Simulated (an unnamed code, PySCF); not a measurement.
Torsion H3–C1–Sn2–H6 in CH6Sn (SMILES [CH3][SnH3]); at each angle all else is relaxed with GFN2-xTB, and the levels are single points there.
Geometry at 60° (charge 0, multiplicity 1):
| atom | x (Å) | y (Å) | z (Å) |
|---|---|---|---|
| C | -1.1575 | -0.0816 | 0.0110 |
| Sn | 0.9842 | 0.0513 | -0.0119 |
| H | -1.5684 | 0.5474 | 0.7921 |
| H | -1.4724 | -1.1027 | 0.1923 |
| H | -1.5678 | 0.2399 | -0.9392 |
| H | 1.6438 | -0.4344 | 1.4298 |
| H | 1.4990 | 1.6032 | -0.2873 |
| H | 1.6448 | -0.9010 | -1.1977 |

On the grid 0° to 120°, 0° is the highest and 60° the lowest point at MP2/CBS(def2-TZVPP, def2-QZVPP) + ΔCCSD(T)/def2-TZVPP.

Frozen-core correlation. Filled d and f shells under p-block atoms count as core. CBS(a, b) extrapolates the correlation energy as X⁻³ and adds the Hartree–Fock energy of set b.

Codes used: unnamed code (Gaussian basis) for Hartree–Fock, density functionals and correlated methods; PySCF for the dispersion terms. Each number belongs to the level named beside it. In def2 rows elements past Kr take small-core potentials, without spin–orbit coupling.

PBE/def2-TZVPP gives 20.8 meV for the energy at 0° less that at 60°.

### Question
Predict the shift from PBE, with its sign, for: PBE-D3(BJ)/def2-TZVPP, r2SCAN/def2-TZVPP, B3LYP/def2-TZVPP, wB97M-V/def2-TZVPP, MP2/CBS(def2-TZVPP, def2-QZVPP), MP2/CBS(def2-TZVPP, def2-QZVPP) + ΔCCSD(T)/def2-TZVPP.

### Answer
PBE-D3(BJ)/def2-TZVPP 0.1; r2SCAN/def2-TZVPP 2.9; B3LYP/def2-TZVPP 1.3; wB97M-V/def2-TZVPP 3.1; MP2/CBS(def2-TZVPP, def2-QZVPP) 4.1; MP2/CBS(def2-TZVPP, def2-QZVPP) + ΔCCSD(T)/def2-TZVPP 2.6 meV. 6 of 6 lie above PBE; the widest gap is to MP2/CBS(def2-TZVPP, def2-QZVPP).

Measured: V3 of the three-fold top 227 ± 10 cm⁻¹ = 0.65 kcal/mol [Ozier and Moazzen-Ahmadi, CRC Handbook].

The unnamed code is an electronic-structure program.
